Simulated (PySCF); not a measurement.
Several species in one continuum solvent.

All values: PBE0/pcSseg-1 (PySCF, non-relativistic), each on one gas-phase PBE0-D3(BJ)/def2-SVP geometry that isn't relaxed in the solvent. The solvent is an IEF-PCM continuum (Bondi radii, 1.10 Å for H, scaled by 1.2). The model holds no explicit solvent molecules, cavitation or dispersion. Spin–orbit coupling is left out although an atom past zinc is present.

Task: Order them by E(solvent) − E(gas) in acetonitrile (ε = 35.69), most negative first (kcal/mol).
A. `C[NH][GaH2]`
B. `[CH2:1]=[CH:2][CH2:3][C:4]([CH3:5])([CH3:6])[CH2:7][CH3:8]` with C1–C2–C3–C4 115°, C2–C3–C4–C5 -64°, C3–C4–C7–C8 57° (4,4-dimethyl-1-hexene)
C. `[CH3:1][C@@H:2]1[CH2:3][CH2:4][CH2:5][C@@H:6]([CH3:7])[CH2:8]1` with C1–C2–C3–C4 -179°, C2–C3–C4–C5 55°, C3–C4–C5–C6 -55°, C4–C5–C6–C7 -73°

Result: A (-2.3), B (-1.7), C (-0.7).

```
                SMILES  charge  ΔE (kcal/mol)  polarisation term (kcal/mol)  HOMO shift (eV)  dipole gas (D)  dipole solvent (D)  atoms
           C[NH][GaH2]       0           -2.3                          -2.5            +0.13            1.13                1.35      9
         C=CCC(C)(C)CC       0           -1.7                          -1.8             0.00            0.37                0.56     24
C[C@@H]1CCC[C@@H](C)C1       0           -0.7                          -0.7            +0.12            0.09                0.11     24
```

The polarisation term is half the interaction of the solute with the induced surface charges.

Time and hardware: 6 timed runs behind this (PBE0/pcSseg-1 NMR shielding; inputs of 9 to 24 atoms) needed 8 to 51 s of wall time each (median 26 s), on one thread of Intel Xeon at 2.7 GHz (where recorded). Some hosts were shared with other jobs.
